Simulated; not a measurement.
Born–Oppenheimer molecular dynamics of FH5N2OSi (10 atoms, charge 0, multiplicity 1). It starts from a relaxed structure.

Theory: RKS revPBE-D4/6-31G.

```json
{"ensemble": "NVT, Langevin thermostat", "time step": "0.5 fs", "steps asked": "100", "set temperature": "300 K", "friction": "0.01 /fs", "seed": "260665"}
```

Frames 2.5 fs apart, positions in Å, forces in eV/Å.

Velocities at 20 fs (Å/ps):

```
Si -0.19 -4.29 0.94
F 2.85 1.92 -3.01
O 1.36 -3.50 -3.95
H 0.00 0.95 0.78
N -4.74 -2.33 0.73
H -26.89 4.94 6.53
H 28.13 -11.74 11.06
N 3.55 4.29 -2.31
H 8.19 -6.65 -13.86
H -11.87 2.86 0.33
```

```xyz
10
Properties=species:S:1:pos:R:3:forces:R:3 time_fs=20 energy_less_start_eV=0.182 T=186
Si -0.039 -0.164 -0.124 -0.07 0.99 -0.14
F 0.116 -0.239 1.592 -0.03 -0.45 -0.10
O 1.613 0.051 -0.660 -0.90 0.10 -0.25
H 2.336 -0.482 -0.294 0.33 -0.29 0.22
N -0.834 1.308 -0.651 1.21 0.92 -0.25
H -1.770 1.539 -0.363 -0.50 -0.12 0.04
H -0.272 2.161 -0.859 -0.42 -0.94 0.12
N -1.106 -1.441 -0.676 0.26 1.08 -0.37
H -1.116 -2.333 -0.231 -0.33 -0.91 0.06
H -1.695 -1.260 -1.505 0.45 -0.37 0.67
10
Properties=species:S:1:pos:R:3:forces:R:3 time_fs=22.5 energy_less_start_eV=0.207 T=185
Si -0.040 -0.174 -0.122 0.00 1.40 -0.32
F 0.125 -0.235 1.584 0.01 -0.50 0.13
O 1.617 0.042 -0.670 -0.72 -0.12 -0.05
H 2.344 -0.489 -0.283 0.01 -0.05 0.08
N -0.846 1.304 -0.648 -0.37 0.57 0.41
H -1.834 1.535 -0.353 1.56 -0.36 -0.54
H -0.229 2.114 -0.825 -0.64 -0.33 0.03
N -1.097 -1.429 -0.682 0.15 -0.76 0.45
H -1.109 -2.360 -0.264 -0.15 0.16 -0.27
H -1.711 -1.273 -1.477 0.14 -0.02 0.08
10
Properties=species:S:1:pos:R:3:forces:R:3 time_fs=25 energy_less_start_eV=0.242 T=160
Si -0.043 -0.179 -0.123 0.19 1.56 -0.48
F 0.135 -0.230 1.574 0.03 -0.52 0.35
O 1.621 0.030 -0.679 -0.34 -0.44 0.23
H 2.359 -0.502 -0.275 -0.54 0.31 -0.17
N -0.859 1.301 -0.643 0.35 -1.11 0.38
H -1.817 1.514 -0.365 0.30 0.05 -0.18
H -0.219 2.058 -0.779 0.07 1.04 -0.27
N -1.089 -1.421 -0.686 0.16 -1.50 0.78
H -1.110 -2.373 -0.319 0.10 0.18 0.01
H -1.723 -1.294 -1.447 -0.32 0.43 -0.64
10
Properties=species:S:1:pos:R:3:forces:R:3 time_fs=27.5 energy_less_start_eV=0.325 T=104
Si -0.044 -0.178 -0.127 0.40 1.63 -0.64
F 0.144 -0.226 1.562 0.07 -0.52 0.55
O 1.625 0.022 -0.691 -0.73 -0.27 0.17
H 2.343 -0.513 -0.274 -0.24 0.15 -0.05
N -0.869 1.295 -0.637 2.91 -1.35 -0.27
H -1.783 1.501 -0.392 -2.19 0.54 0.48
H -0.224 2.056 -0.746 0.00 0.90 -0.30
N -1.080 -1.418 -0.685 -1.10 -0.95 -0.81
H -1.104 -2.370 -0.369 0.23 -0.56 0.43
H -1.756 -1.296 -1.456 0.67 0.43 0.44
10
Properties=species:S:1:pos:R:3:forces:R:3 time_fs=30 energy_less_start_eV=0.251 T=166
Si -0.044 -0.172 -0.131 0.53 1.26 -0.68
F 0.152 -0.224 1.552 0.11 -0.51 0.69
O 1.627 0.016 -0.704 -1.35 0.13 -0.08
H 2.314 -0.518 -0.271 0.38 -0.25 0.25
N -0.870 1.284 -0.633 1.06 0.73 0.03
H -1.839 1.507 -0.406 0.25 -0.11 -0.10
H -0.233 2.095 -0.729 -0.77 -0.27 -0.14
N -1.073 -1.422 -0.689 -1.13 -1.18 -0.72
H -1.081 -2.390 -0.389 0.20 -0.08 0.23
H -1.764 -1.274 -1.444 0.71 0.27 0.51
10
Properties=species:S:1:pos:R:3:forces:R:3 time_fs=32.5 energy_less_start_eV=0.270 T=140
Si -0.044 -0.164 -0.135 0.61 0.62 -0.58
F 0.161 -0.225 1.546 0.12 -0.48 0.69
O 1.627 0.013 -0.717 -1.04 -0.10 0.15
H 2.297 -0.542 -0.263 0.14 0.00 0.04
N -0.868 1.276 -0.631 -1.00 1.68 0.19
H -1.887 1.506 -0.424 1.82 -0.63 -0.37
H -0.279 2.121 -0.724 -0.53 -0.40 -0.14
N -1.070 -1.429 -0.695 0.47 -1.59 0.95
H -1.043 -2.416 -0.407 0.07 0.58 -0.05
H -1.738 -1.244 -1.404 -0.66 0.33 -0.88
10
Properties=species:S:1:pos:R:3:forces:R:3 time_fs=35 energy_less_start_eV=0.194 T=209
Si -0.043 -0.154 -0.140 0.65 0.18 -0.50
F 0.167 -0.228 1.543 0.12 -0.42 0.59
O 1.627 0.009 -0.731 -0.25 -0.69 0.66
H 2.296 -0.574 -0.253 -0.57 0.62 -0.47
N -0.870 1.278 -0.628 -0.04 0.66 -0.08
H -1.851 1.466 -0.462 -0.16 -0.30 0.00
H -0.346 2.132 -0.735 0.29 0.30 -0.23
N -1.068 -1.441 -0.696 0.42 -0.15 0.47
H -0.996 -2.415 -0.435 -0.10 -0.12 0.00
H -1.740 -1.201 -1.402 -0.34 -0.09 -0.44
10
Properties=species:S:1:pos:R:3:forces:R:3 time_fs=37.5 energy_less_start_eV=0.253 T=181
Si -0.041 -0.144 -0.146 0.68 -0.18 -0.31
F 0.171 -0.234 1.544 0.11 -0.35 0.35
O 1.625 0.004 -0.746 -0.72 -0.27 0.39
H 2.272 -0.574 -0.268 -0.01 0.22 -0.16
N -0.870 1.281 -0.625 1.16 0.08 -0.30
H -1.833 1.408 -0.510 -1.88 -0.02 0.22
H -0.396 2.149 -0.768 0.58 0.56 -0.23
N -1.064 -1.455 -0.695 -0.72 1.52 -0.97
H -0.961 -2.422 -0.466 -0.19 -0.65 0.02
H -1.763 -1.157 -1.427 0.99 -0.91 0.99
10
Properties=species:S:1:pos:R:3:forces:R:3 time_fs=40 energy_less_start_eV=0.227 T=191
Si -0.036 -0.136 -0.156 0.64 -0.55 0.13
F 0.175 -0.242 1.548 0.10 -0.29 -0.02
O 1.620 -0.002 -0.761 -1.79 0.72 -0.39
H 2.242 -0.556 -0.295 1.22 -0.78 0.65
N -0.866 1.286 -0.623 -1.13 1.11 -0.37
H -1.897 1.359 -0.547 0.85 -0.09 -0.03
H -0.413 2.183 -0.814 -0.01 -0.38 0.04
N -1.060 -1.463 -0.697 0.04 0.46 -0.16
H -0.940 -2.460 -0.481 -0.33 0.65 -0.25
H -1.742 -1.152 -1.410 0.41 -0.86 0.41
10
Properties=species:S:1:pos:R:3:forces:R:3 time_fs=42.5 energy_less_start_eV=0.227 T=206
Si -0.030 -0.129 -0.166 0.41 -0.78 0.56
F 0.182 -0.252 1.550 0.07 -0.22 -0.33
O 1.609 -0.007 -0.777 -0.16 -0.31 0.41
H 2.275 -0.565 -0.292 -0.17 0.33 -0.27
N -0.866 1.297 -0.624 -1.38 0.93 -0.49
H -1.912 1.319 -0.585 1.32 0.14 -0.03
H -0.414 2.189 -0.865 -0.25 -0.58 0.17
N -1.054 -1.470 -0.697 1.65 0.04 1.43
H -0.939 -2.465 -0.504 -0.13 0.43 -0.02
H -1.705 -1.193 -1.374 -1.36 0.01 -1.43
10
Properties=species:S:1:pos:R:3:forces:R:3 time_fs=45 energy_less_start_eV=0.198 T=218
Si -0.026 -0.125 -0.172 0.06 -0.68 0.67
F 0.188 -0.264 1.550 0.05 -0.15 -0.53
O 1.597 -0.013 -0.792 0.98 -0.83 0.85
H 2.306 -0.561 -0.292 -1.07 0.93 -0.81
N -0.870 1.310 -0.630 0.32 -0.49 -0.18
H -1.868 1.294 -0.615 -0.77 0.27 0.02
H -0.432 2.170 -0.902 0.24 0.40 -0.08
N -1.040 -1.475 -0.698 -0.05 1.67 -0.33
H -0.943 -2.446 -0.521 0.21 -0.95 0.43
H -1.729 -1.242 -1.411 0.03 -0.16 -0.04
10
Properties=species:S:1:pos:R:3:forces:R:3 time_fs=47.5 energy_less_start_eV=0.206 T=206
Si -0.021 -0.122 -0.176 -0.18 -0.27 0.59
F 0.195 -0.274 1.548 0.04 -0.11 -0.63
O 1.589 -0.022 -0.803 -0.24 0.19 -0.03
H 2.287 -0.506 -0.323 0.33 -0.08 0.09
N -0.871 1.323 -0.637 0.57 -0.81 -0.05
H -1.866 1.289 -0.646 -0.93 0.25 0.02
H -0.445 2.180 -0.931 0.30 0.41 -0.07
N -1.023 -1.471 -0.700 -1.51 0.54 -1.52
H -0.945 -2.465 -0.515 0.27 0.06 0.37
H -1.760 -1.288 -1.449 1.36 -0.17 1.24
```

Of the whole run (50 fs, mean temperature of the second half 180 K): The mean temperature of the second half is 40 % below the set value. A run of 0.05 ps of so small a system gives no equilibrium averages. Limits of this set-up: no polarisation functions.

Run time: 4 min on 1 thread of Arm Neoverse V2, with other jobs on the host, peak memory 0.11 GiB.
